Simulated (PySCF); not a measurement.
CH₂N, charge -1, singlet, at a GFN2-xTB geometry (a state made from the parent by changing its charge).

The PySCF input:
```python
from pyscf import gto, scf, mp

mol = gto.Mole()
mol.atom = '''
    C    -0.45183681    0.10092825    0.01790786
    N     0.72065463   -0.16097496   -0.02856204
    H    -1.37137547   -0.66351356    0.09251009
    H    -0.96218607    1.18476876   -0.00002295
'''
mol.basis = 'def2-svp'
mol.charge = -1
mol.verbose = 3
mol.build()

mf = scf.RHF(mol)
mf.kernel()

pt = mp.MP2(mf)
pt.kernel()
print('E(MP2) = %.10f' % pt.e_tot)
```

**Question.** What does this run give for the SCF-reference HOMO energy, SCF-reference Mulliken (on the basis functions themselves) charges in atom order, SCF-reference HOMO-LUMO gap, number of basis functions?

**Answer.** 
- SCF-reference HOMO energy: -0.78 eV
- SCF-reference Mulliken (on the basis functions themselves) charges in atom order: C1 -0.05, N2 -0.56, H3 -0.19, H4 -0.19
- SCF-reference HOMO-LUMO gap: 11.85 eV (an artefact of the basis: def2-SVP has no diffuse functions, so the anion's unbound LUMO lies far too high, and the gap would shrink strongly with them)
- number of basis functions: 38
